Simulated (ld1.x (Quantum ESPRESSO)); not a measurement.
## Logarithmic derivatives: Hg, TM

| Item | Value |
| --- | --- |
| Element | mercury (Hg) |
| Generator | ld1.x (Quantum ESPRESSO) 7.5 |
| Type | norm-conserving Troullier–Martins (Kleinman–Bylander form) |
| Functional | PBE |
| Relativity | scalar-relativistic |
| Frozen core | [Kr] 4d10 4f14 |
| Valence charge | 20 |
| Reference configuration | 5s2 5p6 5d10 6s2 6p0 |
| Partial waves | 5s (bound): rc 1.20 bohr; 5p (bound): rc 1.70 bohr; 5f channel at 0.05 Ry: rc 1.70 bohr; 5d (bound): rc 1.50 bohr |
| Local potential | the d channel |
| Core correction | none |

Occupied shells without a wave of their own: 6s. They enter only through the test configuration that unscreens the potential.

The phase is arctan(r·u′/u) with u = r·R(r), unwrapped; energies in Ry, scanned from -11 to 5 Ry. A pole is an energy at which the radial function vanishes at the test radius. The pseudo phase is shifted by a multiple of π to meet the all-electron one at the reference energy, and phase errors are pseudo minus all-electron; the curves can meet again beyond the range given. Levels narrower than the energy grid can be missing from the lists of poles.

```json
{"channel": "s", "radius (bohr)": "1.84", "reference energy (Ry)": "-8.69", "poles, all-electron": "-8.51", "poles, pseudo": "-8.51", "unbroken range about the reference energy with phases within 0.05 rad": "below -1.4", "phase error 1 Ry above the reference energy (rad)": "+0.001"}
{"channel": "p", "radius (bohr)": "1.84", "reference energy (Ry)": "-4.89", "poles, all-electron": "-4.40", "poles, pseudo": "-4.40", "unbroken range about the reference energy with phases within 0.05 rad": "below 2.3", "phase error 1 Ry above the reference energy (rad)": "+0.001"}
{"channel": "d", "radius (bohr)": "1.84", "reference energy (Ry)": "-0.72", "poles, all-electron": "0.88", "poles, pseudo": "0.87", "unbroken range about the reference energy with phases within 0.05 rad": "the whole range", "phase error 1 Ry above the reference energy (rad)": "-0.001"}
{"channel": "f", "radius (bohr)": "1.84", "reference energy (Ry)": "0.05", "poles, all-electron": "-7.04", "poles, pseudo": "none", "unbroken range about the reference energy with phases within 0.05 rad": "above -7.0", "phase error 1 Ry above the reference energy (rad)": "-0.000"}
```

The potential misses its own reference levels by up to 0.8 eV.

Phases in the f channel:

| E (Ry) | all-electron | pseudo |
| --- | --- | --- |
| -11.00 | 1.417 | -1.724 |
| -10.52 | 1.414 | -1.727 |
| -10.04 | 1.411 | -1.730 |
| -9.56 | 1.407 | -1.733 |
| -9.08 | 1.403 | -1.737 |
| -8.60 | 1.399 | -1.741 |
| -8.12 | 1.394 | -1.745 |
| -7.64 | 1.388 | -1.749 |
| -7.16 | 1.361 | -1.754 |
| -6.68 | -1.752 | -1.759 |
| -6.20 | -1.761 | -1.765 |
| -5.72 | -1.769 | -1.771 |
| -5.24 | -1.776 | -1.778 |
| -4.76 | -1.784 | -1.785 |
| -4.28 | -1.792 | -1.793 |
| -3.80 | -1.802 | -1.803 |
| -3.32 | -1.813 | -1.813 |
| -2.84 | -1.825 | -1.825 |
| -2.36 | -1.839 | -1.840 |
| -1.88 | -1.856 | -1.856 |
| -1.40 | -1.876 | -1.876 |
| -0.92 | -1.900 | -1.900 |
| -0.44 | -1.930 | -1.930 |
| 0.04 | -1.969 | -1.969 |
| 0.52 | -2.022 | -2.022 |
| 1.00 | -2.096 | -2.096 |
| 1.48 | -2.208 | -2.208 |
| 1.96 | -2.392 | -2.395 |
| 2.44 | -2.717 | -2.726 |
| 2.92 | -3.250 | -3.267 |
| 3.40 | -3.804 | -3.822 |
| 3.88 | -4.158 | -4.170 |
| 4.36 | -4.358 | -4.367 |
| 4.84 | -4.479 | -4.486 |

Time and hardware: the calculation behind this needed 1.7 s of wall time on one thread (processor not recorded).
